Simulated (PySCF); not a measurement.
One of the candidates below gave these computed data.

All candidates are C6H11PSe.

| technique | computed result |
| --- | --- |
| Rotational structure | rotational constants A, B, C: 2.785, 0.727, 0.681 GHz [PBE0-D3(BJ)/def2-SVP] |
| Valence photoelectron | vertical ionisation energy: 7.88 eV [ΔSCF B3LYP/def2-SVPD] |
| NMR, other nuclei | isotropic shieldings of nuclei other than C and H, by class: 241 (1 P), 2219 (1 Se) ppm [GIAO CAM-B3LYP/pcSseg-1] |
| Polarisability | 122.3 au [B3LYP/def2-SVPD] |
| XPS | P2p3/2 137.2, C1s 290.5, C1s 290.6 (×2), C1s 290.9 (×2), C1s 291.0, P1s 2151.0 eV [ΔSCF SCAN, pcX-2 on the ionised atom, pcseg-1 elsewhere, spin-free X2C, 2p3/2 from a spin–orbit splitting computed afterwards within the 2p shell] |
| 13C NMR | chemical shifts (computed TMS as zero) by class: 41.0 (1 C), 35.3 (1 C), 32.5 (2 C), 32.0 (2 C) ppm [GIAO CAM-B3LYP/pcSseg-1] |

Gas-phase values; electronic properties from PySCF, density fitting. Levels stand in brackets. Geometry: PBE0-D3(BJ)/def2-SVP; no solvent, vibrations or thermal averaging. The calculation (core ionisation apart) is non-relativistic and has no spin–orbit coupling, an omission that weighs most on selenium. NMR classes are plain means over equivalent atoms (diastereotopic ones count apart unless rotation or inversion swaps them), as if these changed places fast.

Question: Which candidate is it?
A. `CC1=C(C)[P@@H](=[Se])CC1`
B. `[Se]=[P@]12CC[C@H](CC1)C2`
C. `CCC1=CC[P@@H](=[Se])C1`

Answer: B. It is `[Se]=[P@]12CC[C@H](CC1)C2`. Numbering: `[Se:1]=[P@:2]12[CH2:3][CH2:4][C@H:5]([CH2:6][CH2:7]1)[CH2:8]2`. 6 carbons fall into 4 classes; from least to most shielded: ring sp3 carbon bound to phosphorus [C8] (41.0 ppm), sp3 carbon at a ring junction [C5] (35.3 ppm), ring sp3 carbon bound to phosphorus [C3/C7] (32.5 ppm, 2 C), ring CH2 carbon [C4/C6] (32.0 ppm, 2 C). The other shieldings belong to: 241 ppm, phosphorus bonded to 3 C and Se [P2]; 2219 ppm, selenium bonded to P [Se1]. The core levels belong to: P2p3/2 137.2 eV, phosphorus bonded to 3 C and Se [P2]; C1s 290.5 eV, sp3 carbon bound to phosphorus [C8]; C1s 290.6 eV, sp3 carbon bound to phosphorus [C3/C7]; C1s 290.9 eV, ring CH2 carbon [C4/C6]; C1s 291.0 eV, sp3 carbon at a ring junction [C5]; P1s 2151.0 eV, phosphorus bonded to 3 C and Se [P2]. No core level of Se was computed. The first electron is taken from the HOMO, whose largest Löwdin shares are 0.76 on the selenium bonded to P and 0.14 on the phosphorus bonded to 3 C and Se. The optimised geometry has point group Cs and is an asymmetric top.

The others, at the same levels:
- `CC1=C(C)[P@@H](=[Se])CC1` fails: its computed static isotropic polarisability is 129.8 au (against 122.3 au), rotational constant A is 2.373 GHz (against 2.785 GHz) and smallest rotational constant is 0.552 GHz (against 0.681 GHz).
- `CCC1=CC[P@@H](=[Se])C1` fails: its computed static isotropic polarisability is 129.1 au (against 122.3 au), rotational constant A is 3.060 GHz (against 2.785 GHz) and smallest rotational constant is 0.449 GHz (against 0.681 GHz).

Run times: 8 timed runs behind this (inputs of 19 atoms) took 64 s to 11 min of wall time each (median 3.1 min), on one thread of Arm Neoverse N1 or Arm Neoverse V1. Of these: CAM-B3LYP/pcSseg-1 NMR shielding, 64 s; PBE0-D3(BJ)/def2-SVP geometry optimisation (3 runs), 89 s to 7.2 min each; TDDFT B3LYP/def2-SVPD (3 runs), 3.1 to 11 min each. This isn't a like-for-like benchmark. The hosts were shared with other jobs.
